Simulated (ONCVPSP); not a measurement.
**radium: excitation energies, all-electron against ONCV**

| Quantity | Value |
| --- | --- |
| Element | radium |
| Generator | ONCVPSP 4.0.1 |
| Type | optimised norm-conserving Vanderbilt (ONCV) |
| Functional | PW91 |
| Relativity | scalar-relativistic |
| Frozen core | [Xe] 4f14 5d10 6s2 |
| Valence charge | 8 |
| Reference configuration | 6p6 7s2 |
| Partial waves | 7s: rc 3.55 bohr, ncon 4, nbas 8, qcut 1.5 1/bohr, 2 projectors, debl 1.5 Ha; 6p: rc 2.80 bohr, ncon 4, nbas 8, qcut 4.4 1/bohr, 2 projectors, debl 2.8 Ha; d scattering state at 0.03 Ha: rc 3.50 bohr, ncon 4, nbas 8, qcut 2.9 1/bohr, 2 projectors, debl 3.9 Ha |
| Local potential | polynomial inside 2.20 bohr (lpopt 4, dvloc0 3 Ha) |
| Core correction | none |

In the d channel the program set the typed energies aside and used 0.050, 3.950 Ha.

Energies are relative to the spin-unpolarised reference configuration 6p6 7s2; without spin polarisation the order of configurations can differ from experiment.

Q: Give the all-electron excitation energy and the error of the potential for: 6p6 7s1; 6p6 7s0; 6p6 7s1.5; 6p6 7s0 7p1.

A:

```json
{"valence configuration": "6p6 7s1", "charge": "+1", "ΔE all-electron (eV)": "5.478", "error AE − PS (meV)": "+1.5"}
{"valence configuration": "6p6 7s0", "charge": "+2", "ΔE all-electron (eV)": "15.668", "error AE − PS (meV)": "+22"}
{"valence configuration": "6p6 7s1.5", "charge": "+0.5", "ΔE all-electron (eV)": "2.187", "error AE − PS (meV)": "0.0"}
{"valence configuration": "6p6 7s0 7p1", "charge": "+1", "ΔE all-electron (eV)": "8.545", "error AE − PS (meV)": "+8.5"}
```

Note: no bound ghost flagged; GHOST(+) flagged for s at 38.7 eV, d at 107.0 eV.

Timing: the ONCVPSP run behind this took 4.7 s on one thread (processor not recorded).
